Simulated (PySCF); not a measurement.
H$_{2}$MgSe (SMILES [MgH][SeH]), singlet, geometry from GFN2-xTB (such geometries of metal compounds can be far from the true shape); BHANDHLYP/6-31G*, TDA in PySCF.

Starting point, a job that works:

Here is a job for PySCF.
```python
from pyscf import gto, scf, dft, tdscf

mol = gto.Mole()
mol.atom = '''
    Mg   -0.909949   -0.842144   -1.176647
    H    -1.793675   -1.292687   -2.414727
    Se    0.352053    0.356001    0.447402
    H     0.743278   -0.705629    1.322824
'''
mol.basis = '6-31g*'
mol.charge = 0
mol.spin = 0
mol.verbose = 4
mol.build()

mf = dft.RKS(mol)
mf.xc = 'bhandhlyp'
mf.kernel()
td = mf.TDA()
td.nstates = 5
td.kernel()
td.analyze()
```

It converges to -2602.52239 Eh.

Edit:
```diff
 '''
-mol.basis = '6-31g*'
+mol.basis = 'sto-3g'
 mol.charge = 0
```

Q: What does the program do after this edit?

A: A minimal basis was used for excited states. The run ends without an error and gives excitation energies of 7.49, 9.50, 9.57, 10.52, 11.11 eV, where the correct input gives 4.71, 5.17, 5.50, 5.90, 6.15 eV.

Edit:
```diff
 td.nstates = 5
+td.max_cycle = 1
 td.kernel()
```

Q: What happens when this is run?

A: td.max_cycle is too small. The run doesn't converge: `TD-SCF states [0, 1, 2, 3, 4] not converged.`.

Edit:
```diff
 td = mf.TDA()
-td.nstates = 5
+td.nstate = 5
 td.kernel()
```

Q: What happens when this is run?

A: td.nstate is no attribute, so the default of three states ran. The run ends without an error and gives excitation energies of 4.71, 5.17, 5.50 eV, where the correct input gives 4.71, 5.17, 5.50, 5.90, 6.15 eV.
